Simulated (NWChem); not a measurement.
|  | SMILES | formula | geometry optimised at |
|---|---|---|---|
| A | [SiH2](O)[SeH] | SiH4SeO | PBE0/def2-SVP |
| B | F[C](F)(F)[InH2] | CH2F3In | PBE0/def2-SVP |
| C | [F][Sr][SH] | SrHSF | PBE0/def2-SVP |
| D | [O]([SnH]([Cl])[Cl])C | CH4Cl2OSn | PBE-D3(BJ)/def2-SVP |

Question: Rank by dipole moment, lowest first, as NWChem gives it at TPSS/def2-SVP; def2 core potentials past Kr. Flexible species stand in one conformer each, which need not be the lowest.

Answer: A (0.90 D), D (1.20 D), B (2.00 D), C (6.43 D)
